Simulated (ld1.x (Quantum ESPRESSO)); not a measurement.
polonium (Po) TM: all-electron and pseudo phase curves

polonium, norm-conserving Troullier–Martins (Kleinman–Bylander form), made with ld1.x (Quantum ESPRESSO) 7.5 (PW91, scalar-relativistic). Core [Kr] 4d10 4f14, reference 5s2 5p6 5d10 6s2 6p4. Waves: 5s (bound): rc 1.45 bohr; 5p (bound): rc 1.45 bohr; 5d (bound): rc 1.50 bohr; 5f channel at -0.15 Ry: rc 1.20 bohr. Local part: the f channel. Core correction: none.

Occupied shells without a wave of their own: 6p, 6s. They enter only through the test configuration that unscreens the potential.

The phase is arctan(r·u′/u) with u = r·R(r), unwrapped; energies in Ry, scanned from -15 to 5 Ry. A pole is an energy at which the radial function vanishes at the test radius. The pseudo phase is shifted by a multiple of π to meet the all-electron one at the reference energy, and phase errors are pseudo minus all-electron; the curves can meet again beyond the range given. Levels narrower than the energy grid can be missing from the lists of poles. n/a: not evaluated, since a narrow level or a reset projector energy made the automatic matching unsafe.

```json
{"channel": "s", "radius (bohr)": "1.65", "reference energy (Ry)": "-12.64", "poles, all-electron": "-12.43", "poles, pseudo": "-6.00", "unbroken range about the reference energy with phases within 0.05 rad": "not even at the reference energy", "phase error 1 Ry above the reference energy (rad)": "-0.107"}
{"channel": "p", "radius (bohr)": "1.65", "reference energy (Ry)": "-7.81", "poles, all-electron": "-7.25", "poles, pseudo": "-11.06", "unbroken range about the reference energy with phases within 0.05 rad": "not even at the reference energy", "phase error 1 Ry above the reference energy (rad)": "-0.192"}
{"channel": "d", "radius (bohr)": "1.65", "reference energy (Ry)": "-2.44", "poles, all-electron": "-0.82", "poles, pseudo": "-4.44", "unbroken range about the reference energy with phases within 0.05 rad": "not even at the reference energy", "phase error 1 Ry above the reference energy (rad)": "-0.286"}
{"channel": "f", "radius (bohr)": "1.65", "reference energy (Ry)": "-0.15", "poles, all-electron": "none", "poles, pseudo": "2.48", "unbroken range about the reference energy with phases within 0.05 rad": "n/a", "phase error 1 Ry above the reference energy (rad)": "n/a"}
```

An occupied level of the Bessel-basis test differs from the generator's by 4.04 Ry, so cutoffs and ghosts were not judged. The potential misses its own reference levels by up to 55.0 eV, so it is not fit for use.

Phases in the s channel:

```csv
E (Ry),all-electron,pseudo
-15.00,1.362,-1.739
-14.52,1.348,-1.751
-14.04,1.325,-1.762
-13.56,1.278,-1.772
-13.08,1.067,-1.782
-12.60,-1.440,-1.792
-12.12,-1.657,-1.802
-11.64,-1.707,-1.813
-11.16,-1.731,-1.826
-10.68,-1.748,-1.840
-10.20,-1.761,-1.856
-9.72,-1.773,-1.874
-9.24,-1.784,-1.897
-8.76,-1.796,-1.925
-8.28,-1.808,-1.962
-7.80,-1.820,-2.015
-7.32,-1.834,-2.108
-6.84,-1.849,-2.350
-6.36,-1.866,-3.847
-5.88,-1.885,-4.812
-5.40,-1.908,-5.016
-4.92,-1.935,-5.143
-4.44,-1.967,-5.269
-3.96,-2.006,-5.426
-3.48,-2.056,-5.643
-3.00,-2.121,-5.953
-2.52,-2.209,-6.350
-2.04,-2.331,-6.742
-1.56,-2.507,-7.042
-1.08,-2.763,-7.246
-0.60,-3.108,-7.384
-0.12,-3.488,-7.481
0.36,-3.812,-7.553
0.84,-4.045,-7.607
1.32,-4.205,-7.649
1.80,-4.316,-7.684
2.28,-4.398,-7.713
2.76,-4.459,-7.737
3.24,-4.506,-7.758
3.72,-4.544,-7.776
4.20,-4.575,-7.792
4.68,-4.602,-7.806
```

Timing: the run behind this took 7.7 s of wall time on one thread (processor not recorded).
